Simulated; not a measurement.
ClFH4OSi2 can be A, `O[SiH](Cl)[SiH2]F`, or B, `O[Si](F)([SiH3])Cl`.

Program: an electronic-structure code. Geometries: PBE0-D4/def2-TZVP. ΔE: electronic, gas phase. CCSD(T)/CBS is the MP2 limit (def2-TZVPP, def2-QZVPP) plus CCSD(T) − MP2 in def2-TZVPP, frozen cores. Functionals use def2-TZVPP. One conformer a species, not always the lowest.

A:

```xyz
9

O     1.623    0.345    1.203
Si    0.712    0.736   -0.100
Cl   -0.282    2.519    0.197
Si   -0.934   -0.892   -0.518
F    -1.629   -1.220    0.896
H     1.172    0.146    2.026
H     1.666    0.934   -1.214
H    -1.981   -0.413   -1.455
H    -0.346   -2.156   -1.035
```

B:

Z-matrix (Å, degrees):
```
Si
F 1 1.594
Si 1 2.329 2 110.8
O 1 1.624 2 110.0 3 120.9
Cl 1 2.053 2 105.1 3 -120.6
H 3 1.485 1 108.6 2 -56.8
H 3 1.485 1 109.8 2 63.3
H 3 1.484 1 108.7 2 -176.3
H 4 0.960 1 119.7 2 70.6
```

Which is lower in electronic energy at CCSD(T)/CBS, and by how much? (Best estimate.)

The program gave: B, by 39.6 kJ/mol.

Give E(B) − E(A) in kJ/mol with MP2/def2-TZVPP, CCSD(T)/def2-SVP, CCSD/def2-TZVPP, r2SCAN-D4, BLYP-D4, LDA (SPW92), CCSD(T)/def2-TZVPP. (Best estimate.)

Computed: MP2/def2-TZVPP -40.1, CCSD(T)/def2-SVP -45.1, CCSD/def2-TZVPP -40.6, r2SCAN-D4 -42.2, BLYP-D4 -38.1, LDA (SPW92) -46.0, CCSD(T)/def2-TZVPP -41.3. None reverses the order clearly.

Does the order hold for the free energy at 298.15 K (harmonic terms from PBE0-D4)? (An estimate is asked.)

The program gave: Yes: G(B) − G(A) = -40.2 kJ/mol, for one conformer each. Modes under 60 cm⁻¹, often nearly free rotors, make the harmonic entropy too high.

Largest T1 diagnostic: 0.012.

In def2-TZVPP, CCSD(T) changes the Hartree–Fock value by −4.7 kJ/mol (the triples alone add −0.7 kJ/mol) and MP2 by −3.5 kJ/mol. At CCSD(T), def2-SVP lies −5.5 kJ/mol from the extrapolated value and def2-TZVPP −1.7 kJ/mol.

Wall-clock times of runs on species here (9 atoms): BLYP-D4/def2-TZVPP single point (2 runs), 1.3 to 1.8 s each; CCSD(T)/def2-SVP single point (2 runs), 2.3 to 2.9 s each; r2SCAN-D4/def2-TZVPP single point (2 runs), 2.7 to 4.7 s each; MP2/def2-QZVPP single point (2 runs), 12 to 14 s each; CCSD(T)/def2-TZVPP single point (2 runs), 65 to 69 s each; PBE0-D4/def2-TZVP vibrational analysis (2 runs), 81 to 93 s each. They ran on 4 threads of Intel Xeon Platinum 8488C. The hosts were shared, so the times are rough. The program was a development build.
